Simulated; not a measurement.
Th5+, configuration [Hg] 6p5. Method: Dirac Kohn-Sham, PBE, spin-unpolarised, spherical densities, finite nucleus; open shells fill j = l - 1/2 first; Fermi nuclear charge, rms radius 5.7848 fm; computed with a radial shooting solver on a logarithmic mesh with Libxc functionals.

Normalised radial functions P(r) = r R(r) (large component), r in bohr:

| r | 6p1/2 | 6p3/2 |
|---|---|---|
| 0.001798 | 0.0171 | 0.0035 |
| 0.002093 | 0.0200 | 0.0046 |
| 0.002417 | 0.0231 | 0.0059 |
| 0.002791 | 0.0269 | 0.0076 |
| 0.003249 | 0.0315 | 0.0099 |
| 0.003752 | 0.0367 | 0.0127 |
| 0.004334 | 0.0428 | 0.0163 |
| 0.005045 | 0.0504 | 0.0210 |
| 0.005827 | 0.0588 | 0.0265 |
| 0.006729 | 0.0684 | 0.0334 |
| 0.007771 | 0.0794 | 0.0417 |
| 0.009047 | 0.0925 | 0.0523 |
| 0.01045 | 0.1062 | 0.0641 |
| 0.01207 | 0.1208 | 0.0778 |
| 0.01405 | 0.1367 | 0.0941 |
| 0.01622 | 0.1514 | 0.1107 |
| 0.01874 | 0.1643 | 0.1279 |
| 0.02181 | 0.1741 | 0.1451 |
| 0.02519 | 0.1775 | 0.1587 |
| 0.02909 | 0.1726 | 0.1672 |
| 0.0336 | 0.1565 | 0.1676 |
| 0.03911 | 0.1247 | 0.1556 |
| 0.04517 | 0.0791 | 0.1294 |
| 0.05217 | 0.0191 | 0.0869 |
| 0.06073 | -0.0560 | 0.0248 |
| 0.07013 | -0.1304 | -0.0464 |
| 0.081 | -0.1961 | -0.1211 |
| 0.09429 | -0.2397 | -0.1896 |
| 0.1089 | -0.2409 | -0.2280 |
| 0.1258 | -0.1921 | -0.2248 |
| 0.1452 | -0.0921 | -0.1700 |
| 0.1691 | 0.0537 | -0.0581 |
| 0.1953 | 0.1993 | 0.0808 |
| 0.2255 | 0.3104 | 0.2178 |
| 0.2625 | 0.3452 | 0.3137 |
| 0.3032 | 0.2732 | 0.3189 |
| 0.3502 | 0.1032 | 0.2231 |
| 0.4077 | -0.1396 | 0.0279 |
| 0.4708 | -0.3608 | -0.1971 |
| 0.5437 | -0.4987 | -0.3921 |
| 0.6279 | -0.4974 | -0.4895 |
| 0.731 | -0.3254 | -0.4376 |
| 0.8442 | -0.0326 | -0.2392 |
| 0.975 | 0.3161 | 0.0621 |
| 1.135 | 0.6520 | 0.4116 |
| 1.311 | 0.8665 | 0.6917 |
| 1.514 | 0.9426 | 0.8618 |
| 1.762 | 0.8760 | 0.8934 |
| 2.035 | 0.7121 | 0.7960 |
| 2.351 | 0.5075 | 0.6199 |
| 2.715 | 0.3162 | 0.4226 |
| 3.16 | 0.1641 | 0.2425 |
| 3.65 | 0.0745 | 0.1218 |
| 4.215 | 0.0280 | 0.0511 |
| 4.907 | 0.0079 | 0.0164 |
| 5.667 | 0.0019 | 0.0044 |

6p1/2: eigenvalue -73.435 eV, 4 radial nodes at r = 0.0543, 0.160, 0.375, 0.856 bohr, <r> = 1.65 bohr, 90 % of the charge inside 2.33 bohr. 6p3/2: eigenvalue -64.514 eV, 4 radial nodes at r = 0.0640, 0.180, 0.415, 0.949 bohr, <r> = 1.82 bohr, 90 % of the charge inside 2.57 bohr.

The run behind this needed 0.22 s of wall time on one thread (processor not recorded).
